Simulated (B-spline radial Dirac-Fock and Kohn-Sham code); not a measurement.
# Form factor and incoherent scattering function of No⁷⁸⁺

System: nobelium as No⁷⁸⁺, 1s2 2s2 2p6 3s2 3p6 3d6.

The computed values come from an atomic code on a B-spline grid: configuration-average Dirac-Fock orbitals. f₀ is the Fourier transform of the spherical electron density, S the Waller-Hartree incoherent function, and s = sin θ/λ. The electron scattering factor follows from the Mott-Bethe formula f_e = 0.023934 Å⁻¹·(Z − f₀)/s².

```
s (Å⁻¹)      f₀      S  f_e (Å)
      0  24.000  0.000        –
   0.06  23.993  0.006  518.615
   0.08  23.988  0.011  291.741
   0.09  23.985  0.014  230.521
   0.11  23.977  0.021  154.331
   0.12  23.973  0.025  129.688
   0.15  23.957  0.039   83.016
   0.17  23.945  0.051   64.642
    0.2  23.924  0.070   46.717
   0.24  23.891  0.101   32.456
   0.28  23.852  0.137   23.857
   0.34  23.782  0.201   16.194
    0.4  23.700  0.277   11.713
   0.47  23.587  0.381    8.496
   0.55  23.436  0.519    6.216
   0.65  23.218  0.718    4.463
   0.77  22.913  0.994    3.193
   0.91  22.501  1.365    2.298
   1.07  21.963  1.843    1.673
   1.26  21.242  2.476    1.217
   1.49  20.271  3.312    0.881
   1.75  19.078  4.318    0.648
   2.07  17.530  5.591    0.472
```

f₀ starts at the number of electrons, 24. The sum of ⟨r²⟩ over the electrons is 0.2571 bohr². For an ion f_e diverges as s goes to zero, because of the net charge.
